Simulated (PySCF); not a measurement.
This PySCF input asks for the NMR shieldings of `CN(C)CPC1CC1`, C6H14NP; the geometry comes from GFN2-xTB.

```python
import basis_set_exchange as bse
import numpy as np
from pyscf import gto, dft
from pyscf.prop import nmr

atoms = """
C    -2.258901   -1.301793    0.696011
N    -1.934713   -0.214289   -0.200432
C    -2.951226    0.817262   -0.172060
C    -0.620481    0.324053    0.069371
P     0.696414   -0.941466   -0.325872
C     2.072448    0.244649   -0.616242
C     3.484506   -0.267651   -0.601912
C     2.986918    0.558937    0.535849
H    -1.504754   -2.082326    0.585939
H    -2.286873   -0.986145    1.750873
H    -3.230702   -1.711878    0.425139
H    -3.050882    1.289281    0.818509
H    -3.909054    0.376358   -0.445609
H    -2.705409    1.587642   -0.902217
H    -0.462271    1.203949   -0.563678
H    -0.497152    0.636938    1.125333
H     0.327294   -1.051870   -1.672354
H     1.849462    1.055641   -1.303703
H     3.641753   -1.322284   -0.431516
H     4.189683    0.172099   -1.291295
H     3.348164    1.571343    0.640770
H     2.805364    0.060934    1.477463
"""
names = dict.fromkeys(["C", "N", "P", "H"], "pcSseg-1")
basis = {el: gto.basis.parse(bse.get_basis(n, elements=[el], fmt="nwchem")) for el, n in names.items()}
mol = gto.M(atom=atoms, basis=basis, charge=0, verbose=0)
mf = dft.RKS(mol, xc="PBE0")
mf.grids.level = 2
mf.grids.alignment = dft.numint.BLKSIZE   # the property module wants whole blocks of grid points
mf.conv_tol = 1e-9
mf.kernel()

calc = nmr.RKS(mf)   # GIAO
C = mf.mo_coeff
Co = C[:, mf.mo_occ > 0]
resp = mf.gen_response(singlet=True, hermi=2)
def vind(x):   # induced exchange potential for any number of trial vectors
    d = np.einsum("pi,xij,qj->xpq", C, 2 * x.reshape(-1, C.shape[1], Co.shape[1]), Co, optimize=True)
    return np.einsum("xpq,pi,qj->xij", resp(d - d.transpose(0, 2, 1)), C, Co, optimize=True).ravel()
mo1, _ = nmr.rhf.solve_mo1(calc, with_cphf=vind)
sigma = calc.kernel(mo1)
for i, s in enumerate(sigma):   # ppm
    print("%2d %-2s %9.2f" % (i, mol.atom_pure_symbol(i), np.trace(s) / 3))
```

Q: What are the results?

A: 
```
 0 C     140.18
 1 N     224.96
 2 C     136.22
 3 C     126.82
 4 P     397.41
 5 C     180.46
 6 C     181.82
 7 C     180.63
 8 H      28.61
 9 H      30.22
10 H      29.43
11 H      29.83
12 H      29.20
13 H      29.21
14 H      28.64
15 H      29.38
16 H      27.86
17 H      30.83
18 H      31.38
19 H      31.02
20 H      31.04
21 H      31.58
```

These numbers come from an equivalent density-fitted implementation of the same equations, which agrees with the script to about 0.01 ppm for H and up to a few tenths of a ppm for heavy atoms, so last digits may differ.

Size and cost of the density-fitted run: 213 basis functions, 84 s wall time on 1 thread of an Intel Xeon Platinum 8259CL, shared host; peak memory 0.95 GiB.
